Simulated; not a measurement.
Reactions of FGeH₅Si (`[F][GeH2][SiH3]`).

Computed with an electronic-structure code on PBE0-D4/def2-TZVP structures; ΔE is electronic, products minus reactants. CCSD(T)/CBS is the MP2 limit (def2-TZVPP, def2-QZVPP) plus CCSD(T) − MP2 in def2-TZVPP, frozen cores. This one scheme is used for every species. Functionals use def2-TZVPP. B3LYP here is the variant with VWN-RPA as its local correlation; programs differ in this. def2 core potentials past Kr. For Ge, In, Se, Sn outer-core shells are correlated without core-valence functions, which leaves a few kJ/mol of doubt a bond. Scalar relativity is left out up to krypton. One conformer a species, not always the lowest. Close contacts that the SMILES don't draw, and that count in the energies: S···B 2.14 Å in `BCSBO`.

```
                                                                                       reaction  B3LYP-D4 (kJ/mol)  HF/CBS(def2) (kJ/mol)  ωB97M-V (kJ/mol)  B2PLYP (kJ/mol)
       `[F][GeH2][SiH3]` + `N[SiH2][SiH2][SeH]` → `[NH2][GeH]([F])[SiH3]` + `[SiH3][SiH2][SeH]`                 20                     20                19               16
`[F][GeH2][SiH3]` + `[GeH3][SiH2][GeH2][GeH3]` → `[SiH3][GeH2][SiH2][GeH2][GeH3]` + `[F][GeH3]`                -11                     -3               -11               -7
                                          `[F][GeH2][SiH3]` + `OPS` → `O[SiH2][GeH2][F]` + `PS`                -67                    -72               -68              -69
                                    `[F][GeH2][SiH3]` + `CC(N)O` → `CC(O)N[SiH3]` + `[F][GeH3]`                -30                    -45               -33              -32
                            `[F][GeH2][SiH3]` + `OB1CC1Cl` → `[OH][GeH]([F])[SiH3]` + `ClC1BC1`                 88                     80                87               86
                           `[F][GeH2][SiH3]` + `C=CC(C)Cl` → `C[CH](Cl)[GeH2][F]` + `C=C[SiH3]`                  8                      4                 2                4
              `[F][GeH2][SiH3]` + `F[CH2][SnH2][Cl]` → `[SiH3][CH2][SnH2][Cl]` + `[F][GeH2][F]`               -168                   -187              -179             -179
                                `[F][GeH2][SiH3]` + `CC(O)(S)S` → `[F][GeH2][SiH2]S` + `CC(O)S`                -89                   -104               -89              -91
                                    `[F][GeH2][SiH3]` + `BCSBO` → `BC[S][GeH2][F]` + `OB[SiH3]`                 80                     42                85               80
    `[F][GeH2][SiH3]` + `[F][In]([Cl])[O][SiH3]` → `[SiH3][O][GeH2][SiH3]` + `[F][In]([F])[Cl]`                  7                     11                 8               11
```

Problem. Give the CCSD(T)/CBS values in the same order. (Estimate.)

Solution. Computed: 17, -13, -70, -31, 83, 1, -185, -88, 83, 10 kJ/mol.

Largest T1 diagnostic: 0.016, for `[F][In]([F])[Cl]`.

Wall-clock times of runs on species here (4 to 17 atoms): PBE0-D4/def2-TZVPP single point (30 runs), 1.1 to 6.5 s each on 2 to 4 threads, plus one NVIDIA H100 GPU for 2 of the runs; B97M-V/def2-TZVPP single point (18 runs), 2.3 to 14 s each on 2 to 4 threads, plus one NVIDIA H100 GPU for 2 of the runs; wB97M-V/def2-TZVPP single point (30 runs), 3.3 to 21 s each on 2 to 4 threads, plus one NVIDIA H100 GPU for 2 of the runs; PBE0-D4/def2-TZVP relaxation (30 runs), 6 to 78 s each on 2 to 4 threads, plus one NVIDIA H100 GPU for 3 of the runs; CCSD(T)/def2-QZVPP single point, 47 s on 2 threads; CCSD(T)/def2-TZVPP single point (30 runs), 3.8 s to 5.1 min each on 2 to 4 threads, plus one NVIDIA H100 GPU for 4 of the runs. They ran on various AMD EPYC, Arm Neoverse and Intel Xeon processors (where recorded). Some hosts and some GPUs were shared, and the program was a development build.
